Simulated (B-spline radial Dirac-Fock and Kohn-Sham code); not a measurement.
## Elastic scattering of 1.03 keV electrons by the Cm atom

The computed values come from a B-spline atomic structure program: relativistic (Dirac) partial waves in the static field of the Dirac-Fock atom with Furness-McCarthy exchange, without polarisation or absorption potentials.

| θ (°) | dσ/dΩ (Å²/sr) | Sherman function |
| --- | --- | --- |
| 5 | 30.8 | 0.001 |
| 10 | 6.28 | 0.001 |
| 15 | 1.92 | -0.005 |
| 20 | 0.831 | -0.017 |
| 25 | 0.448 | -0.024 |
| 30 | 0.273 | -0.007 |
| 35 | 0.197 | 0.035 |
| 40 | 0.163 | 0.077 |
| 45 | 0.137 | 0.095 |
| 50 | 0.104 | 0.087 |
| 55 | 0.0665 | 0.042 |
| 60 | 0.0346 | -0.094 |
| 65 | 0.0198 | -0.347 |
| 70 | 0.0255 | -0.271 |
| 75 | 0.0455 | -0.080 |
| 80 | 0.0668 | 0.023 |
| 85 | 0.0765 | 0.087 |
| 90 | 0.0680 | 0.144 |
| 95 | 0.0449 | 0.221 |
| 100 | 0.0185 | 0.374 |
| 105 | 0.00262 | 0.635 |
| 110 | 0.00653 | -0.671 |
| 115 | 0.0302 | -0.319 |
| 120 | 0.0638 | -0.202 |
| 125 | 0.0923 | -0.148 |
| 130 | 0.102 | -0.120 |
| 135 | 0.0875 | -0.106 |
| 140 | 0.0549 | -0.109 |
| 145 | 0.0202 | -0.156 |
| 150 | 0.00294 | -0.444 |
| 155 | 0.0184 | -0.028 |
| 160 | 0.0705 | -0.007 |
| 165 | 0.149 | -0.005 |
| 170 | 0.233 | -0.003 |
| 175 | 0.297 | -0.002 |

The total elastic cross section is 3.87 Å², the first transport cross section 0.770 Å² and the second, weighted with (3/2) sin²θ, 0.818 Å². The mean deflection is ⟨1 − cos θ⟩ = 0.199, and 8.4 % of the collisions scatter beyond 90°.

On this grid of angles the cross section has minima near 65°, 105°, 150°, from interference among the few low partial waves with large phase shifts.
